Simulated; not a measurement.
Reactions of C2H9BSn, SMILES `C[B](C)[SnH3]`.

Program: an electronic-structure code. Geometries: PBE0-D4/def2-TZVP. ΔE: electronic, gas phase. CCSD(T)/CBS is the MP2 limit (def2-TZVPP, def2-QZVPP) plus CCSD(T) − MP2 in def2-TZVPP, frozen cores. This one scheme is used for every species. Elements past krypton have def2 core potentials. For Sn outer-core shells are correlated without core-valence functions, which leaves a few kJ/mol of doubt a bond. One conformer a species, not always the lowest.

Task: Order these by ΔE at CCSD(T)/CBS, lowest first. (An estimate is asked.)
A. `C[B](C)[SnH3]` + `OCC(F)(F)F` → `CB(C)CO` + `F[C](F)(F)[SnH3]`
B. `C[B](C)[SnH3]` + CH₃NH₂ → `CB(C)CN` + `[SnH4]`
C. `C[B](C)[SnH3]` + `BC` → `B[CH2][SnH3]` + `CBC`
D. `C[B](C)[SnH3]` + `COCO` → `C[O][SnH3]` + `CB(C)CO`
E. `C[B](C)[SnH3]` + `BC(=C)Cl` → `B[C](=C)[SnH3]` + `CB(C)Cl`
F. `C[B](C)[SnH3]` + `N[SiH3]` → `CB(C)N[SiH3]` + `[SnH4]`
G. `C[B](C)[SnH3]` + CH₃NH₂ → `C[NH][SnH3]` + `CBC`
H. `C[B](C)[SnH3]` + `CB[SiH3]` → `[SiH3]B[CH2][SnH3]` + `CBC`

Result: E (-34.5 kcal/mol), F (-31.4 kcal/mol), D (-12.4 kcal/mol), H (-6.7 kcal/mol), C (-4.6 kcal/mol), B (-1.2 kcal/mol), G (+2.0 kcal/mol), A (+6.7 kcal/mol).

Largest T1 diagnostic: 0.013, for `F[C](F)(F)[SnH3]`.

Wall times of runs on species here (5 to 15 atoms): PBE0-D4/def2-TZVPP single point (20 runs), 0.6 to 4.8 s each; PBE0-D4/def2-TZVP vibrational analysis (16 runs), 15 s to 4.8 min each. They ran on 2 to 4 threads of various AMD EPYC, Arm Neoverse and Intel Xeon processors (where recorded). Some hosts were shared, so the times are rough. The program was a development build.
